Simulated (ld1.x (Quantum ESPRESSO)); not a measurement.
astatine (At), ultrasoft: configuration errors across variants

| Item | Value |
| --- | --- |
| Element | astatine |
| Generator | ld1.x (Quantum ESPRESSO) 7.5 |
| Type | ultrasoft |
| Functional | PBE |
| Relativity | scalar-relativistic |
| Frozen core | [Xe] 4f14 |
| Valence charge | 17 |
| Reference configuration | 5d10 6s1.5 6p5.5 |
| Partial waves | 6s (bound): rcut 1.55, rcutus 1.80 bohr; 6s channel at 0.3 Ry: rcut 1.55, rcutus 1.80 bohr; 6p (bound): rcut 1.60, rcutus 2.15 bohr; 6p channel at 1.5 Ry: rcut 1.60, rcutus 2.15 bohr; 5d (bound): rcut 1.15, rcutus 1.40 bohr; 5d channel at 1.5 Ry: rcut 1.15, rcutus 1.40 bohr |
| Local potential | all-electron potential smoothed inside 1.70 bohr (lloc = -1) |
| Core correction | none |
| Augmentation charge | PSQ, radius 1.25 bohr |

All-electron excitation energies from the reference (eV): (1) 5d10 6s2 6p5 -6.393; (2) 5d10 6s2 6p4 4.091; (3) 5d10 6s2 6p3 22.794; (4) 5d10 6s2 6p2 50.420; (5) 5d10 6s1 6p6 6.472; (6) 5d9 6s2 6p5 39.976; (7) 5d10 6s2 6p5.3 -8.069.

5 further variants failed, have other tests or another functional or relativity, and are left out.

A true bound ghost makes a file unfit for plane-wave use even where its test errors are small: the radial tests pick states by their node count and pass the ghost by.

Errors AE − PS in meV (a dash: test not solved or not reliable):

```tsv
change	(1)	(2)	(3)	(4)	(5)	(6)	(7)	bound ghosts
base	+0.8	-3.0	-11	-26	-1.4	-2.1	+1.4	s
waves 6s (bound): rcut 1.55, rcutus 2.70 bohr; 6s channel at 0.3 Ry: rcut 1.55, rcutus 2.70 bohr	+1.1	-2.8	-11	-25	-1.1	+0.2	+1.8	s
waves 6p (bound): rcut 1.60, rcutus 2.18 bohr; 6p channel at 1.5 Ry: rcut 1.60, rcutus 2.18 bohr	+0.8	-3.0	-11	-26	-1.3	+1.5	+1.4	s
local potential all-electron potential smoothed inside 2.32 bohr (lloc = -1)	+1.0	-3.0	-11	-24	-1.3	-2.3	+1.7	none
wave 6p channel at 1.5 Ry: rcut 1.60, rcutus 2.15 bohr becomes 6p channel at -0.22 Ry: rcut 1.60, rcutus 2.15 bohr	+0.8	-3.0	-11	-25	-1.3	+0.4	+1.4	s
```

Q: Give the same row for: local potential all-electron potential smoothed inside 1.95 bohr (lloc = -1).

A: +1.1, -3.0, -11, -24, -1.3, +0.2, +1.7; bound ghosts: none.

Time and hardware: 6 timed runs behind this took 2.5 s of wall time each, on one thread (processor not recorded).
